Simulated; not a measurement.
Values are calculated unless marked as measured or tabulated.
The thallium ion Tl59+, 22 electrons, occupied as [Ar] 3d4. Code: a radial shooting solver on a logarithmic mesh with Libxc functionals. Model: Dirac Kohn-Sham, RPBE, spin-unpolarised, spherical densities, finite nucleus; open shells are shared between the two j in proportion to 2j + 1; Fermi nuclear charge, rms radius 5.4759 fm.

Normalised radial functions P(r) = r R(r) (large component), r in bohr:

```
   r/bohr * 2p3/2, o 3s1/2 (the largest magnitude, 3.81, reaches the edge; | marks zero, & curves that meet)
 0.001071                             *  o
 0.001475                             *   o
 0.002048                             *    o
  0.00282                             |*    o
 0.003914                             |*     o
  0.00539                             | *    o
 0.007483                             |   *  o
  0.01039                             |     &
  0.01431                             |   o     *
  0.01986                             o              *
  0.02735                       o     |                   *
  0.03796                  o          |                        *
  0.05228                  o          |                          *
  0.07258                         o   |                      *
   0.1007                             |        o     *
   0.1387                             |      *          o
   0.1926                             | *               o
   0.2652                             *        o
   0.3682                             * o
   0.5071                             &
```

2p3/2: eigenvalue -16607.9 eV, 0 radial nodes, <r> = 0.0642 bohr, 90 % of the charge inside 0.104 bohr. 3s1/2: eigenvalue -7268.4 eV, 2 radial nodes at r = 0.0193, 0.0814 bohr, <r> = 0.169 bohr, 90 % of the charge inside 0.247 bohr.

The run behind this took 0.08 s on one thread (processor not recorded).
